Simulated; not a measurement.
The californium ion Cf53+, configuration [Kr] 4d9 (the NIST ground configuration).

All-electron calculation, Dirac Kohn-Sham, relativistic LDA (MacDonald-Vosko exchange, VWN5 correlation), spin-unpolarised, spherical densities, finite nucleus; open shells fill j = l - 1/2 first; Fermi nuclear charge, rms radius 5.84 fm (estimated from 0.836 A^(1/3) + 0.57 fm). Program: a radial shooting solver on a logarithmic mesh with Libxc functionals.

Energy parts (hartree):
| part | energy |
|---|---|
| total | -30963.8744 |
| kinetic | 39594.9593 |
| electron-nucleus | -76624.9165 |
| Hartree | 6389.6603 |
| exchange-correlation | -323.5776 |

Orbitals (lengths in bohr, moments of r in powers of bohr; <r^-3> diverges for s and p1/2; r(max) is where P^2 peaks; r(90%) holds 90 % of the orbital's charge):
orbital,occ.,eigenvalue (hartree),<r>,r(max),r(90%),<r^-3>
1s1/2,2,-5023.858,0.01247,0.007262,0.0233,-
2s1/2,2,-1042.545,0.05143,0.04422,0.0818,-
2p1/2,2,-1012.312,0.04124,0.03094,0.0704,-
2p3/2,4,-822.0417,0.05224,0.04064,0.0850,44070
3s1/2,2,-340.6149,0.1332,0.1248,0.197,-
3p1/2,2,-326.8096,0.1245,0.1149,0.189,-
3p3/2,4,-281.3511,0.1435,0.1337,0.215,11520
3d3/2,4,-259.9227,0.1232,0.1021,0.191,2061
3d5/2,6,-250.9580,0.1286,0.1070,0.198,1531
4s1/2,2,-151.8354,0.2723,0.2675,0.387,-
4p1/2,2,-145.5680,0.2673,0.2617,0.385,-
4p3/2,4,-130.9770,0.2968,0.2926,0.425,3838
4d3/2,4,-121.3561,0.2841,0.2756,0.415,685.5
4d5/2,5,-118.4897,0.2920,0.2837,0.426,499.4

The highest occupied level is 4d5/2 at -3224.3 eV. For comparison, the ionisation energy in NIST's Atomic Spectra Database is 3261 eV (theoretical). In exact Kohn-Sham theory the highest level is minus the ionisation energy, but local and semilocal functionals leave it too shallow, through self-interaction and a potential that decays too fast; potentials with the right tail come closer. The density falls to 0.001 e/bohr^3 at r = 0.83 bohr. Summed over all electrons, <r^2> = 1.973 bohr^2, which gives a Langevin (diamagnetic) susceptibility term of -1.56 x 10^-6 cm^3/mol.

Beside tabulated values, note that spin-unpolarised runs miss the spin-polarisation part of the exchange energy of open shells.

Timing: the calculation behind this needed 0.1 s (wall time) on one thread (processor not recorded).
